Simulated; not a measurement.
## Redistribution: C2HBrF2 + C2H5Br → C3H4F2 + CH2Br2

Species: C2HBrF2 `F/C=C(\F)Br`, singlet; C2H5Br `CCBr`, singlet; C3H4F2 `C/C(F)=C/F`, singlet; CH2Br2 (dibromomethane) `BrCBr`, singlet. The partners trade Br for CH3; both sit on C, so the bond types are kept.

Shapes, held fixed at every level: PBE0-D4/def2-TZVP. Programs: an electronic-structure code. Electronic energies: no zero-point or thermal term.

| level | kind | ΔE (kJ/mol) | less CCSD(T)/def2-TZVPP | core time (sum over the molecules) |
| --- | --- | --- | --- | --- |
| r2SCAN-D4/def2-TZVPP | meta-GGA | -11.7 | +1.9 | 49 s |
| B3LYP-D4/def2-TZVPP | global hybrid | -14.9 | -1.3 | 39 s |
| PBE0-D4/def2-TZVPP | global hybrid | -13.3 | +0.3 | 30 s |
| wB97M-V/def2-TZVPP | range-separated hybrid | -14.3 | -0.7 | 1.8 min |
| B2PLYP/def2-TZVPP | double hybrid | -14.9 | -1.3 | 52 s |
| CCSD/def2-TZVPP | coupled cluster or CI | -15.0 | -1.4 | – |
| CCSD(T)/def2-TZVPP | coupled cluster or CI | -13.6 | 0.0 | 14 min |

The highest level, CCSD(T)/def2-TZVPP, gives ΔE = -13.6 kJ/mol; the levels span -15.0 to -11.7. The column of differences is taken from that level and isn't an error. No measured value is set beside it here. Relativity is left out for Br unless named. Correlated rows may include outer-core shells of Br, which these sets cover unevenly. Core time is wall time times threads, on shared x86 and Arm servers, and rough.

Run times: 26 timed runs behind this (inputs of 5 to 9 atoms) took 1.6 s to 4.1 min of wall time each (median 6.3 s), on 2 to 4 threads of Arm Neoverse V1 (where recorded). For example: PBE0-D4/def2-TZVPP single point (4 runs), 1.6 to 6.5 s each; CCSD(T)/def2-TZVPP single point (4 runs), 11 s to 4.1 min each. This isn't a like-for-like benchmark. Some hosts were shared with other jobs. The program was a development build.
